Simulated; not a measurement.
No95+, 7 electrons, occupied as [He] 2s2 2p3.

All-electron calculation, Dirac Kohn-Sham, BLYP, spin-unpolarised, spherical densities, finite nucleus; open shells fill j = l - 1/2 first; Fermi nuclear charge, rms radius 5.9 fm (estimated from 0.836 A^(1/3) + 0.57 fm). Program: a radial shooting solver on a logarithmic mesh with Libxc functionals.

Energy parts (eV):
| part | energy |
|---|---|
| total | -536479.64 |
| kinetic | 793390.53 |
| electron-nucleus | -1345404.01 |
| Hartree | 20204.24 |
| exchange-correlation | -4670.40 |

Orbitals (lengths in bohr, moments of r in powers of bohr; r(90%) holds 90 % of the orbital's charge):
1s1/2: occ. 2; eigenvalue (eV) -162014.3; r(90%) 0.0218; <1/r> 149.6
2s1/2: occ. 2; eigenvalue (eV) -40412.25; r(90%) 0.0746; <1/r> 39.82
2p1/2: occ. 2; eigenvalue (eV) -39864.16; r(90%) 0.0635; <1/r> 39.85
2p3/2: occ. 1; eigenvalue (eV) -32992.75; r(90%) 0.0779; <1/r> 26.45

The highest occupied level is 2p3/2 at -32993 eV. The density falls to 0.001 e/bohr^3 at r = 0.22 bohr. The electron density at the nucleus is 1.38e+07 e/bohr^3.

Time and hardware: the calculation behind this took 0.03 s on one thread (processor not recorded).
